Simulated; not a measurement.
Z-matrix (Å, degrees):
```
C
C 1 1.489
Ge 1 1.942 2 110.6
H 1 1.093 2 112.1 3 -118.1
H 1 1.093 2 111.9 3 119.9
C 2 1.327 1 124.8 3 -106.3
H 2 1.087 1 116.0 3 71.9
F 3 1.731 1 109.0 2 -173.8
F 3 1.731 1 107.9 2 -61.1
H 3 1.531 1 119.4 2 61.8
H 6 1.086 2 121.7 1 -1.8
H 6 1.083 2 121.3 1 178.8
```

The species carries charge 0 and has multiplicity 1.

Task: List the ωB97M-V/def2-TZVPP orbital energies in eV. (Best estimate.)

Result: The calculation gave: Occupied: -10867.85, -1363.56, -1211.31, -1211.30, -1211.27, -676.92, -676.92, -282.23, -282.19, -281.66, -175.49, -124.80, -124.75, -124.66, -38.11, -37.81, -37.50, -37.50, -37.47, -35.03, -34.37, -25.52, -22.60, -18.95, -18.37, -16.36, -15.57, -15.25, -14.92, -14.87, -14.03, -13.98, -13.74, -13.26, -12.74, -12.16, -9.90. Lowest empty: 1.57, 2.48, 2.65, 2.81, 3.36, 3.55, 3.91, 4.67.

Wall times of runs on this molecule (12 atoms): B97M-V/def2-TZVPP single point, 2.7 s; wB97M-V/def2-TZVPP single point, 5 s. They ran on one NVIDIA H100 GPU, with 3 threads (processor not recorded). Some GPUs were shared, and the program was a development build.
